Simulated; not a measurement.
Two members of one family (InH3 adduct), computed with an electronic-structure code in the gas phase; def2 core potentials for In, no spin–orbit coupling. The two geometries come from different levels. Binding counts from free atoms in the multiplicity of their measured ground term, without zero-point energy. The structures are stationary points that may keep the symmetry of their start.

First: In(AsMe3)H3 (singlet, charge 0, PBE-D4/def2-SVP geometry).

Cartesian coordinates in Å:
```
In -0.2241 2.0739 -1.9026
As 0.0037 0.0146 -0.0069
C -1.6665 -0.6237 0.8055
C 0.7902 -1.6742 -0.6262
C 1.0868 0.3708 1.5919
H -1.4686 -1.4380 1.5288
H -2.3368 -0.9901 0.0041
H -2.1619 0.2210 1.3205
H 0.1826 -2.0682 -1.4638
H 1.8153 -1.4778 -0.9955
H 0.8241 -2.4185 0.1938
H 2.1186 0.6201 1.2789
H 0.6607 1.2407 2.1270
H 1.1025 -0.5105 2.2630
H -0.7976 3.3091 -0.7976
H -1.3890 1.2580 -2.9302
H 1.4599 2.0928 -2.3906
```

```tsv
level	HOMO (eV)	LUMO (eV)	gap (eV)	binding per atom (eV)
PBE-D4/def2-SVP	-6.03	-0.47	5.56	3.36
PBE-D4/def2-TZVP	-6.12	-0.63	5.49	3.35
PBE-D4/def2-TZVPD	-6.13	-0.85	5.28	3.35
r2SCAN-D4/def2-TZVP	-6.39	-0.22	6.17	3.33
PBE0-D4/def2-SVP	-7.19	0.27	7.46	3.33
```

Second: In(NMe2Et)H3 (singlet, charge 0, r2SCAN-D4/def2-SVP geometry).

```xyz
20

In    0.720   -0.919    1.949
N     0.292   -0.175   -0.302
C     1.596   -0.151   -0.976
C    -0.591   -1.152   -0.953
C    -0.284    1.190   -0.316
C    -1.612    1.331    0.403
H     1.491    0.173   -2.030
H     2.044   -1.154   -0.949
H     2.267    0.545   -0.455
H    -1.536   -1.239   -0.402
H    -0.803   -0.863   -2.002
H    -0.102   -2.137   -0.948
H     0.465    1.846    0.159
H    -0.382    1.520   -1.373
H    -1.898    2.394    0.423
H    -1.546    0.980    1.445
H    -2.424    0.782   -0.095
H     1.843   -2.171    1.483
H    -0.888   -1.401    2.415
H     1.347    0.604    2.523
```

Problem. Estimate how these quantities change from the first to the second (second minus first).

Solution. 
```json
{"level": "PBE-D4/def2-SVP", "Δ HOMO (eV)": "0.05", "Δ LUMO (eV)": "0.02", "Δ gap (eV)": "-0.03", "Δ binding per atom (eV)": "0.29"}
{"level": "PBE-D4/def2-TZVP", "Δ HOMO (eV)": "0.05", "Δ LUMO (eV)": "-0.02", "Δ gap (eV)": "-0.07", "Δ binding per atom (eV)": "0.27"}
{"level": "PBE-D4/def2-TZVPD", "Δ HOMO (eV)": "0.05", "Δ LUMO (eV)": "0.06", "Δ gap (eV)": "0.01", "Δ binding per atom (eV)": "0.27"}
{"level": "r2SCAN-D4/def2-TZVP", "Δ HOMO (eV)": "0.04", "Δ LUMO (eV)": "-0.03", "Δ gap (eV)": "-0.08", "Δ binding per atom (eV)": "0.25"}
{"level": "PBE0-D4/def2-SVP", "Δ HOMO (eV)": "0.04", "Δ LUMO (eV)": "0.03", "Δ gap (eV)": "-0.01", "Δ binding per atom (eV)": "0.28"}
```

Timing: 21 timed runs behind this (inputs of 17 to 20 atoms) took 2.2 to 66 s of wall time each (median 10 s), on 2 to 4 threads of AMD EPYC 7R13 or Arm Neoverse V1, plus one NVIDIA H100 GPU for 10 of the runs. Among them: PBE-D4/def2-SVP single point (2 runs, 17 to 20 atoms), 2.2 to 10 s each on 2 to 4 threads, plus one NVIDIA H100 GPU for one of the runs; PBE-D4/def2-SVP relaxation (17 atoms), 8 s on 4 threads; PBE0-D4/def2-TZVP single point (2 runs, 17 to 20 atoms), 11 s each on 2 to 4 threads, plus one NVIDIA H100 GPU for one of the runs; r2SCAN-D4/def2-SVP relaxation (20 atoms), 29 s on one NVIDIA H100 GPU, with 2 threads. This isn't a like-for-like benchmark. The hosts and some GPUs were shared, and the program was a development build.
